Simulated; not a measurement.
A set of 12 reactions (group exchange), with CCSD(T)/CBS values in kJ/mol:

```csv
reaction,ΔE
`[F][Ga]([SH])[SeH]` + `C=COC` → `CO/C=C\[SeH]` + `[F][GaH][SH]`,151.3
`NB([SiH3])CF` + BH₃ → `BB(N)[SiH3]` + `CF`,18.1
`[CH3][AlH][BH]S` + `CCBr` → `CC(Br)BS` + `[CH3][AlH2]`,-26.1
`BB(CF)[SiH2]O` + `CCO` → `BB[SiH2]O` + `CCOCF`,14.4
`C/C=C\BCl` + SiH₄ → `[SiH3]BCl` + `C=CC`,50.0
`[CH3][Ga]([CH3])[O][SiH3]` + `BSC` → `CSB[SiH3]` + `[CH3][Ga]([CH3])[OH]`,113.3
`NB(S)[SiH2][SiH3]` + `c1ccncc1` → `[SiH3][SiH2]BS` + `Nc1cccnc1`,153.1
`C=NC(C)O` + `CS[SiH3]` → `CCS[SiH3]` + `C=NCO`,17.4
`[CH3][SnH2][C]#N` + `[CH3][GeH]([CH3])[CH3]` → `[CH3][Ge]([CH3])([CH3])[C]#N` + `[CH3][SnH3]`,-6.4
`CC(C)=CF` + CH₃OH → `C/C(=C/F)CO` + CH₄,-15.7
`[SiH3]C1NCS1` + `F[SiH]1[CH2][GaH]1` → `F[Si@H]1[GaH][C@@H]1[SiH3]` + `C1NCS1`,-38.7
`[F][In]([F])[Cl]` + `[GeH3][c]1ccccc1` → `[F][In]([Cl])[GeH3]` + `Fc1ccccc1`,24.8
```

Gas-phase electronic energies from the program, PBE0-D4/def2-TZVP geometries. CCSD(T)/CBS is the MP2 limit (def2-TZVPP, def2-QZVPP) plus CCSD(T) − MP2 in def2-TZVPP, frozen cores. This one scheme is used for every species. Double bonds are as drawn, so ΔE can hold a change between cis and trans. DFT in def2-TZVPP. B3LYP here is the variant with VWN-RPA as its local correlation; programs differ in this. Elements past krypton have def2 core potentials. For Br, Ga, Ge, In, Se, Sn outer-core shells are correlated without core-valence functions, which leaves a few kJ/mol of doubt a bond. Scalar relativity is left out up to krypton. One conformer a species, not always the lowest. Close contacts that the SMILES don't draw, and that count in the energies: H···B 1.34 Å in `BB[SiH2]O`.

Give the mean, mean absolute and largest difference (level minus CCSD(T)/CBS, kJ/mol) for: PBE-D4, r2SCAN-D4, B3LYP-D4, ωB97X-V, B2PLYP, PBE0, B3LYP, SCS-MP2/def2-TZVPP, CCSD/def2-TZVPP, HF/def2-QZVPP, MP2/def2-QZVPP, HF/CBS(def2), MP2/CBS(def2), CCSD/CBS(def2). (Best estimate.)

The calculation gave: 
| level | mean | mean absolute | largest |
| --- | --- | --- | --- |
| PBE-D4 | -8.3 | 9.7 | -26.1 |
| r2SCAN-D4 | -4.5 | 5.9 | -21.1 |
| B3LYP-D4 | -1.1 | 5.8 | 19.8 |
| ωB97X-V | -1.1 | 3.6 | -12.4 |
| B2PLYP | -0.1 | 3.9 | -11.4 |
| PBE0 | -5.7 | 7.6 | -29.5 |
| B3LYP | -1.3 | 7.1 | -27.9 |
| SCS-MP2/def2-TZVPP | 1.6 | 4.3 | 11.9 |
| CCSD/def2-TZVPP | 0.8 | 3.0 | 13.7 |
| HF/def2-QZVPP | 9.5 | 13.4 | 67.0 |
| MP2/def2-QZVPP | 0.3 | 4.5 | -11.5 |
| HF/CBS(def2) | 9.6 | 13.3 | 66.9 |
| MP2/CBS(def2) | 0.5 | 4.3 | -11.6 |
| CCSD/CBS(def2) | 1.5 | 2.7 | 12.9 |

The largest T1 diagnostic in the set is 0.016, for `[F][In]([F])[Cl]` (customary mark 0.02).

CCSD(T)/CBS is a level of theory with its own doubt, and the functionals carry their triple-zeta basis error, so these figures describe this set and don't rank the functionals.

Wall times of runs on species here (4 to 15 atoms): PBE-D4/def2-TZVPP single point (48 runs), 0.3 to 8.6 s each on 2 to 4 threads, plus one NVIDIA H100 GPU for 3 of the runs; r2SCAN-D4/def2-TZVPP single point (48 runs), 0.6 to 14 s each on 2 to 4 threads, plus one NVIDIA H100 GPU for 3 of the runs; MP2/def2-QZVPP single point (38 runs), 4.6 to 44 s each on 2 to 4 threads, plus one NVIDIA H100 GPU for 4 of the runs; PBE0-D4/def2-TZVP vibrational analysis (38 runs), 1.7 s to 6.6 min each on 2 to 4 threads, plus one NVIDIA H100 GPU for 5 of the runs. They ran on various AMD EPYC, Arm Neoverse and Intel Xeon processors (where recorded). Some hosts and some GPUs were shared, so the times are rough. The program was a development build.
